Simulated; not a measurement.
All-electron atom: Er I in [Kr] 4d10 4f12.25 5s1.75 5p6 6s2 (fractional occupations, a model configuration).

Calculated with a radial shooting solver on a logarithmic mesh with Libxc functionals: Dirac Kohn-Sham, PBE, spin-unpolarised, spherical densities, finite nucleus; open shells are shared between the two j in proportion to 2j + 1; Fermi nuclear charge, rms radius 5.2516 fm.

Energy parts (eV):
part                      energy
total                 -356412.69
kinetic                393295.42
electron-nucleus      -881839.49
Hartree                139731.08
exchange-correlation    -7599.70

Orbitals (lengths in bohr, moments of r in powers of bohr; <r^-3> diverges for s and p1/2; r(max) is where P^2 peaks):
1s1/2: occ. 2; eigenvalue (eV) -57293.78; <r^4> 8.647e-07; <r^2> 0.0005680; r(max) 0.01286
2s1/2: occ. 2; eigenvalue (eV) -9619.577; <r^4> 0.0001338; <r^2> 0.008776; r(max) 0.07342
2p1/2: occ. 2; eigenvalue (eV) -9163.477; <r^4> 0.00008188; <r^2> 0.006329; r(max) 0.05512
2p3/2: occ. 4; eigenvalue (eV) -8246.603; <r^4> 0.0001118; <r^2> 0.007548; <r^-3> 12190; r(max) 0.06134
3s1/2: occ. 2; eigenvalue (eV) -2154.710; <r^4> 0.005077; <r^2> 0.05794; r(max) 0.2074
3p1/2: occ. 2; eigenvalue (eV) -1954.330; <r^4> 0.004555; <r^2> 0.05361; r(max) 0.1950
3p3/2: occ. 4; eigenvalue (eV) -1761.748; <r^4> 0.005744; <r^2> 0.06046; <r^-3> 2658; r(max) 0.2080
3d3/2: occ. 4; eigenvalue (eV) -1418.701; <r^4> 0.004039; <r^2> 0.04762; <r^-3> 452.5; r(max) 0.1642
3d5/2: occ. 6; eigenvalue (eV) -1376.609; <r^4> 0.004337; <r^2> 0.04952; <r^-3> 395.6; r(max) 0.1678
4s1/2: occ. 2; eigenvalue (eV) -424.5270; <r^4> 0.1241; <r^2> 0.2919; r(max) 0.4744
4p1/2: occ. 2; eigenvalue (eV) -344.4177; <r^4> 0.1394; <r^2> 0.3049; r(max) 0.4766
4p3/2: occ. 4; eigenvalue (eV) -301.1291; <r^4> 0.1765; <r^2> 0.3429; <r^-3> 597.8; r(max) 0.5042
4d3/2: occ. 4; eigenvalue (eV) -169.2341; <r^4> 0.2465; <r^2> 0.3879; <r^-3> 87.05; r(max) 0.5071
4d5/2: occ. 6; eigenvalue (eV) -161.3735; <r^4> 0.2664; <r^2> 0.4030; <r^-3> 74.75; r(max) 0.5160
5s1/2: occ. 1.75; eigenvalue (eV) -51.7575; <r^4> 4.754; <r^2> 1.777; r(max) 1.115
5p1/2: occ. 2; eigenvalue (eV) -30.2356; <r^4> 8.454; <r^2> 2.302; r(max) 1.218
5p3/2: occ. 4; eigenvalue (eV) -24.9065; <r^4> 11.69; <r^2> 2.692; <r^-3> 71.76; r(max) 1.306
6s1/2: occ. 2; eigenvalue (eV) -3.8496; <r^4> 547.5; <r^2> 18.38; r(max) 3.369
4f5/2: occ. 5.25; eigenvalue (eV) -3.3827; <r^4> 3.953; <r^2> 0.9663; <r^-3> 10.76; r(max) 0.5075
4f7/2: occ. 7; eigenvalue (eV) -2.3123; <r^4> 5.329; <r^2> 1.051; <r^-3> 10.21; r(max) 0.5130

The highest occupied level is 4f7/2 at -2.312 eV. Summed over all electrons, <r^2> = 75.22 bohr^2, which gives a Langevin (diamagnetic) susceptibility term of -59.6 x 10^-6 cm^3/mol. The density falls to 0.001 e/bohr^3 at r = 5.10 bohr. The electron density at the nucleus is 8.727e+05 e/bohr^3.

Empty levels of this run are not shown, since the potential may be unsettled where no density lies.

The run behind this took 0.3 s of wall time on one thread (processor not recorded).
